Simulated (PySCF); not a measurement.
BrGe, charge +1, singlet, geometry from GFN2-xTB (a state made from the parent by changing its charge), with bond 1-2 at 3.0 times its length; HF/pcseg-1 run with PySCF.

Here is a job for PySCF.
```python
from pyscf import gto, scf

mol = gto.M(
    atom='''
Ge    0.00000000    0.00000000   -5.62164821
Br    0.00000000    0.00000000    1.06445410
''',
    basis='pcseg-1',
    charge=1,
    verbose=4,
)

mf = scf.RHF(mol)
mf.kernel()
mo_i, mo_e, stable_i, stable_e = mf.stability(internal=True, external=True, return_status=True, nroots=6, tol=1e-6)
print('internally stable:', stable_i, ' externally stable:', stable_e)
if not stable_e:
    umf = mf.to_uhf() if not hasattr(mf, 'xc') else mf.to_uks()
    umf.scf_summary = {}
    umf.kernel(umf.make_rdm1(mo_e, umf.mo_occ))
```

What the program printed (banner, timings and long lists left out):

```
PySCF version 2.14.0

[INPUT] verbose = 4
[INPUT] num. atoms = 2
[INPUT] num. electrons = 66
[INPUT] charge = 1
[INPUT] spin (= nelec alpha-beta = 2S) = 0
[INPUT] symmetry False subgroup None
[INPUT] Mole.unit = angstrom
[INPUT] Symbol           X                Y                Z      unit          X                Y                Z       unit  Magmom
[INPUT]  1 Ge     0.000000000000   0.000000000000  -5.621648210000 AA    0.000000000000   0.000000000000 -10.623375485551 Bohr   0.0
[INPUT]  2 Br     0.000000000000   0.000000000000   1.064454100000 AA    0.000000000000   0.000000000000   2.011526721170 Bohr   0.0

nuclear repulsion = 88.6433453678934
number of shells = 6
number of NR pGTOs = 164
number of NR cGTOs = 54
basis = pcseg-1
ecp = {}

******** <class 'pyscf.scf.hf.RHF'> ********
method = RHF
initial guess = minao
damping factor = 0
level_shift factor = 0
DIIS = <class 'pyscf.scf.diis.CDIIS'>
diis_start_cycle = 1
diis_space = 8
diis_damp = 0
SCF conv_tol = 1e-09
SCF conv_tol_grad = None
SCF max_cycles = 50
direct_scf = True
direct_scf_tol = 1e-13
Set gradient conv threshold to 3.16228e-05
Initial guess from minao.
init E= -4644.8590761936
cycle= 1 E= -4646.45911773668  delta_E= -1.6  |g|= 0.37  |ddm|= 1.15
cycle= 2 E= -4639.69471201096  delta_E= 6.76  |g|= 1.71  |ddm|= 4.11
cycle= 3 E= -4646.49545478494  delta_E= -6.8  |g|= 0.215  |ddm|= 3.97
cycle= 4 E= -4639.85656051473  delta_E= 6.64  |g|=  1.6  |ddm|= 3.95
cycle= 5 E= -4639.9471641175  delta_E= -0.0906  |g|= 1.54  |ddm|= 0.172
cycle= 6 E= -4639.94495793952  delta_E= 0.00221  |g|= 1.54  |ddm|= 0.0183
cycle= 7 E= -4639.88778569835  delta_E= 0.0572  |g|= 1.58  |ddm|= 0.115
cycle= 8 E= -4639.93463302825  delta_E= -0.0468  |g|= 1.55  |ddm|= 0.097
cycle= 9 E= -4646.48503424157  delta_E= -6.55  |g|= 0.296  |ddm|= 3.94
cycle= 10 E= -4646.41122770867  delta_E= 0.0738  |g|= 0.565  |ddm|= 0.658
cycle= 11 E= -4639.92589564347  delta_E= 6.49  |g|= 1.55  |ddm|= 4.09
cycle= 12 E= -4639.86848853307  delta_E= 0.0574  |g|= 1.59  |ddm|= 0.121
cycle= 13 E= -4639.91972666123  delta_E= -0.0512  |g|= 1.56  |ddm|= 0.109
cycle= 14 E= -4639.87562183879  delta_E= 0.0441  |g|= 1.58  |ddm|= 0.0833
cycle= 15 E= -4639.88898999224  delta_E= -0.0134  |g|= 1.58  |ddm|= 0.0313
cycle= 16 E= -4639.8502010965  delta_E= 0.0388  |g|=  1.6  |ddm|= 0.0737
cycle= 17 E= -4639.86200480298  delta_E= -0.0118  |g|= 1.59  |ddm|= 0.0258
cycle= 18 E= -4646.04203774123  delta_E= -6.18  |g|= 1.17  |ddm|= 4.87

cycle= 19 E= -4640.78883640149  delta_E= 5.25  |g|= 1.94  |ddm|= 3.21
cycle= 20 E= -4641.16527153474  delta_E= -0.376  |g|= 1.74  |ddm|=  3.2
cycle= 21 E= -4646.01354947558  delta_E= -4.85  |g|= 1.21  |ddm|= 3.07
cycle= 22 E= -4646.18463671491  delta_E= -0.171  |g|= 0.988  |ddm|= 0.681
cycle= 23 E= -4646.43190173059  delta_E= -0.247  |g|= 0.489  |ddm|=  1.1
cycle= 24 E= -4639.72168918176  delta_E= 6.71  |g|= 1.67  |ddm|= 4.16
cycle= 25 E= -4639.73526290645  delta_E= -0.0136  |g|= 1.66  |ddm|= 0.0241
cycle= 26 E= -4639.80138170631  delta_E= -0.0661  |g|= 1.62  |ddm|= 0.123
cycle= 27 E= -4639.92317054066  delta_E= -0.122  |g|= 1.54  |ddm|= 0.316
cycle= 28 E= -4639.95090720848  delta_E= -0.0277  |g|= 1.53  |ddm|= 0.0518
cycle= 29 E= -4646.41964287022  delta_E= -6.47  |g|= 0.542  |ddm|= 4.03
cycle= 30 E= -4646.37019544674  delta_E= 0.0494  |g|= 0.665  |ddm|= 0.316
cycle= 31 E= -4639.57814588198  delta_E= 6.79  |g|= 1.76  |ddm|= 4.43
cycle= 32 E= -4639.79825270864  delta_E= -0.22  |g|= 1.63  |ddm|= 0.439
cycle= 33 E= -4639.84303449303  delta_E= -0.0448  |g|=  1.6  |ddm|= 0.094
cycle= 34 E= -4639.86122099712  delta_E= -0.0182  |g|= 1.59  |ddm|= 0.0656
cycle= 35 E= -4639.86544826499  delta_E= -0.00423  |g|= 1.59  |ddm|= 0.031
cycle= 36 E= -4639.86010919574  delta_E= 0.00534  |g|= 1.59  |ddm|= 0.0405
cycle= 37 E= -4639.79049774961  delta_E= 0.0696  |g|= 1.63  |ddm|= 0.145

cycle= 38 E= -4640.98275736929  delta_E= -1.19  |g|= 1.84  |ddm|= 6.26
cycle= 39 E= -4640.53248582791  delta_E= 0.45  |g|= 2.05  |ddm|= 0.853
cycle= 40 E= -4646.0318778757  delta_E= -5.5  |g|=  1.2  |ddm|= 3.35
cycle= 41 E= -4646.17363949301  delta_E= -0.142  |g|= 1.02  |ddm|= 0.525
cycle= 42 E= -4646.24947612406  delta_E= -0.0758  |g|= 0.898  |ddm|= 0.375
cycle= 43 E= -4646.27232763963  delta_E= -0.0229  |g|= 0.854  |ddm|= 0.181
cycle= 44 E= -4646.42807819594  delta_E= -0.156  |g|= 0.516  |ddm|= 0.853
cycle= 45 E= -4639.91982539453  delta_E= 6.51  |g|= 1.55  |ddm|= 4.06
cycle= 46 E= -4639.9210229324  delta_E= -0.0012  |g|= 1.55  |ddm|= 0.00255
cycle= 47 E= -4639.87232463987  delta_E= 0.0487  |g|= 1.58  |ddm|= 0.09
cycle= 48 E= -4639.84313629518  delta_E= 0.0292  |g|=  1.6  |ddm|= 0.0552
cycle= 49 E= -4639.85944368747  delta_E= -0.0163  |g|= 1.59  |ddm|= 0.0384
cycle= 50 E= -4639.8523872938  delta_E= 0.00706  |g|= 1.59  |ddm|= 0.0172
SCF not converged.
SCF energy = -4639.8523872938
rhf_internal: lowest eigs of H = [-10.59682568 -10.5967452  -10.59674513 -10.59666065 -10.5914289
 -10.59142887]
<class 'pyscf.scf.hf.RHF'> wavefunction has an internal instability
rhf_real2complex: lowest eigs of H = [-2.64920684 -2.64918621 -2.6491862  -2.64916528 -2.6478581  -2.64785791]
<class 'pyscf.scf.hf.RHF'> wavefunction has an real -> complex instability
rhf_external: lowest eigs of H = [-2.64920698 -2.64918634 -2.64918622 -2.64916516 -2.64785919 -2.6478583 ]
<class 'pyscf.scf.hf.RHF'> wavefunction has an RHF/RKS -> UHF/UKS instability
internally stable: False  externally stable: False

******** <class 'pyscf.scf.uhf.UHF'> ********
method = UHF
initial guess = minao
damping factor = 0
level_shift factor = 0
DIIS = <class 'pyscf.scf.diis.CDIIS'>
diis_start_cycle = 1
diis_space = 8
diis_damp = 0
SCF conv_tol = 1e-09
SCF conv_tol_grad = None
SCF max_cycles = 50
direct_scf = True
direct_scf_tol = 1e-13
number electrons alpha = 33  beta = 33
Set gradient conv threshold to 3.16228e-05
init E= -4641.97609822343
cycle= 1 E= -4526.6404579955  delta_E=  115  |g|=  4.9  |ddm|= 13.9
cycle= 2 E= -4274.74214975183  delta_E=  252  |g|= 5.72  |ddm|= 20.6
cycle= 3 E= -4642.42804076101  delta_E= -368  |g|= 2.25  |ddm|= 14.4
cycle= 4 E= -4638.26693764726  delta_E= 4.16  |g|= 1.47  |ddm|= 5.88

cycle= 5 E= -4640.44672404808  delta_E= -2.18  |g|= 1.52  |ddm|= 5.19
cycle= 6 E= -4640.91336107938  delta_E= -0.467  |g|= 1.63  |ddm|= 1.15
cycle= 7 E= -4640.73691388696  delta_E= 0.176  |g|= 1.78  |ddm|= 0.123
cycle= 8 E= -4645.52756294292  delta_E= -4.79  |g|= 1.74  |ddm|= 2.67
cycle= 9 E= -4645.62946967149  delta_E= -0.102  |g|= 1.62  |ddm|= 0.156
cycle= 10 E= -4646.31384936827  delta_E= -0.684  |g|= 0.579  |ddm|= 1.85
cycle= 11 E= -4646.50519384204  delta_E= -0.191  |g|= 0.11  |ddm|= 1.15
cycle= 12 E= -4639.79678029287  delta_E= 6.71  |g|= 1.15  |ddm|= 2.77
cycle= 13 E= -4639.78894143621  delta_E= 0.00784  |g|= 1.16  |ddm|= 0.0104
cycle= 14 E= -4639.84013491936  delta_E= -0.0512  |g|= 1.13  |ddm|= 0.0693
cycle= 15 E= -4639.83717240978  delta_E= 0.00296  |g|= 1.13  |ddm|= 0.00716
cycle= 16 E= -4639.82633566777  delta_E= 0.0108  |g|= 1.14  |ddm|= 0.014
cycle= 17 E= -4639.84727835146  delta_E= -0.0209  |g|= 1.13  |ddm|= 0.0284
cycle= 18 E= -4639.89483171833  delta_E= -0.0476  |g|= 1.11  |ddm|= 0.072
cycle= 19 E= -4646.48992773638  delta_E= -6.6  |g|= 0.19  |ddm|= 2.78
cycle= 20 E= -4646.4230213486  delta_E= 0.0669  |g|= 0.375  |ddm|= 0.453
cycle= 21 E= -4639.85037810385  delta_E= 6.57  |g|= 1.13  |ddm|= 2.89
cycle= 22 E= -4639.85588024635  delta_E= -0.0055  |g|= 1.13  |ddm|= 0.00881
cycle= 23 E= -4639.82457555196  delta_E= 0.0313  |g|= 1.14  |ddm|= 0.0472
cycle= 24 E= -4639.83206032343  delta_E= -0.00748  |g|= 1.14  |ddm|= 0.012
cycle= 25 E= -4639.83167929267  delta_E= 0.000381  |g|= 1.14  |ddm|= 0.000884
cycle= 26 E= -4639.82136241755  delta_E= 0.0103  |g|= 1.14  |ddm|= 0.0177
cycle= 27 E= -4639.84641390693  delta_E= -0.0251  |g|= 1.13  |ddm|= 0.0368
cycle= 28 E= -4646.19626356567  delta_E= -6.35  |g|= 0.689  |ddm|= 3.22

cycle= 29 E= -4641.07476480988  delta_E= 5.12  |g|= 1.26  |ddm|= 2.31
cycle= 30 E= -4646.17119552775  delta_E= -5.1  |g|= 0.717  |ddm|=  2.3
cycle= 31 E= -4646.23754122149  delta_E= -0.0663  |g|= 0.643  |ddm|= 0.23
cycle= 32 E= -4646.46128545288  delta_E= -0.224  |g|= 0.277  |ddm|= 0.852
cycle= 33 E= -4639.77604332574  delta_E= 6.69  |g|= 1.16  |ddm|= 2.86
cycle= 34 E= -4639.75630011879  delta_E= 0.0197  |g|= 1.16  |ddm|= 0.0538
cycle= 35 E= -4639.78297852866  delta_E= -0.0267  |g|= 1.15  |ddm|= 0.0486
cycle= 36 E= -4639.79144907272  delta_E= -0.00847  |g|= 1.15  |ddm|= 0.0371
cycle= 37 E= -4639.78175977167  delta_E= 0.00969  |g|= 1.15  |ddm|= 0.0745
cycle= 38 E= -4639.85705433803  delta_E= -0.0753  |g|= 1.12  |ddm|= 0.101
cycle= 39 E= -4639.93213094492  delta_E= -0.0751  |g|= 1.09  |ddm|= 0.101
cycle= 40 E= -4646.42119104765  delta_E= -6.49  |g|= 0.373  |ddm|= 2.88
cycle= 41 E= -4646.33706144267  delta_E= 0.0841  |g|= 0.513  |ddm|= 0.36
cycle= 42 E= -4639.85157724915  delta_E= 6.49  |g|= 1.13  |ddm|= 3.03
cycle= 43 E= -4639.84952304683  delta_E= 0.00205  |g|= 1.13  |ddm|= 0.0111
cycle= 44 E= -4639.84992256114  delta_E= -0.0004  |g|= 1.13  |ddm|= 0.0123
cycle= 45 E= -4639.82830170223  delta_E= 0.0216  |g|= 1.14  |ddm|= 0.0326
cycle= 46 E= -4639.81671024803  delta_E= 0.0116  |g|= 1.14  |ddm|= 0.0168
cycle= 47 E= -4639.81007332066  delta_E= 0.00664  |g|= 1.14  |ddm|= 0.00917
cycle= 48 E= -4639.84048306381  delta_E= -0.0304  |g|= 1.13  |ddm|= 0.0439

cycle= 49 E= -4641.04549690403  delta_E= -1.21  |g|= 1.27  |ddm|= 4.35
cycle= 50 E= -4640.58552921217  delta_E= 0.46  |g|= 1.44  |ddm|= 0.621
SCF not converged.
SCF energy = -4640.58552921217 after 50 cycles  <S^2> = 5.7875261e-05  2S+1 = 1.0001157
```

The run did not converge; its last values are not results.
